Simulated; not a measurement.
Program: an electronic-structure code.

Input:

```yaml
crystal:
  lattice:
    - [7.67918, 0.0, 0.0]
    - [3.83959, 6.650365, 0.0]
    - [0.0, 0.0, 20.418765]
  atoms:
    - { symbol: H, position: [0.1666667, 0.1666667, 0.0489746] }
    - { symbol: H, position: [0.6666667, 0.1666667, 0.0489746] }
    - { symbol: H, position: [0.1666667, 0.6666667, 0.0489746] }
    - { symbol: H, position: [0.6666667, 0.6666667, 0.0489746] }
    - { symbol: Si, position: [0.1666667, 0.1666667, 0.1224364] }
    - { symbol: Si, position: [0.6666667, 0.1666667, 0.1224364] }
    - { symbol: Si, position: [0.1666667, 0.6666667, 0.1224364] }
    - { symbol: Si, position: [0.6666667, 0.6666667, 0.1224364] }
    - { symbol: Si, position: [-0.1666667, 0.3333333, 0.1608204] }
    - { symbol: Si, position: [0.3333333, 0.3333333, 0.1608204] }
    - { symbol: Si, position: [-0.1666667, 0.8333333, 0.1608204] }
    - { symbol: Si, position: [0.3333333, 0.8333333, 0.1608204] }
    - { symbol: Si, position: [-0.1666667, 0.3333333, 0.2759722] }
    - { symbol: Si, position: [0.3333333, 0.3333333, 0.2759722] }
    - { symbol: Si, position: [-0.1666667, 0.8333333, 0.2759722] }
    - { symbol: Si, position: [0.3333333, 0.8333333, 0.2759722] }
    - { symbol: Si, position: [0.0, 0.0, 0.3143562] }
    - { symbol: Si, position: [0.5, 0.0, 0.3143562] }
    - { symbol: Si, position: [0.0, 0.5, 0.3143562] }
    - { symbol: Si, position: [0.5, 0.5, 0.3143562] }
    - { symbol: Ge, position: [0.8810772, 0.5582325, 0.5352423] }
    - { symbol: H, position: [1.0209837, 0.3753318, 0.581964] }
    - { symbol: H, position: [0.7411707, 0.7411332, 0.581964] }
basis:
  ecutwfc: 420.0
kpoints:
  mp_grid: { grid: [2, 2, 1] }
hamiltonian:
  xc: pbesol
  pseudopotentials: { kind: paw, paw: { folder: soft_1 } }
scf:
  occupations: { method: fermi_dirac, width: 0.02 }
  lower_state_search: "off"
  max_iter: 78
md:
  timestep: -0.5
  n_steps: 25
  ensemble: nve
  initial_velocities: zero
  seed: 31233
  initial_site_velocities:
    - { site: 20, velocity: [0.02311, 0.0, -0.027541] }
    - { site: 21, velocity: [0.02311, 0.0, -0.027541] }
    - { site: 22, velocity: [0.02311, 0.0, -0.027541] }
  constraints: [{ sites: [0, 1, 2, 3, 4, 5, 6, 7] }]
```

Run as:

```bash
$ dft run input.yaml --threads 1 --pin off --max-ram 3072MiB --backend cpu --events-out ev --progress --plain --runs-dir out
```

Task: What happens when this is run?

Result: The program refused the input.

```
Error: invalid value for `md.timestep`: must be finite and > 0; got -0.5 fs
```

Timing: the PBEsol dynamics run behind this (23 atoms in its input) lasted 0.03 s of wall time on one thread of Arm Neoverse V1. The host was shared, and the program was a development build.
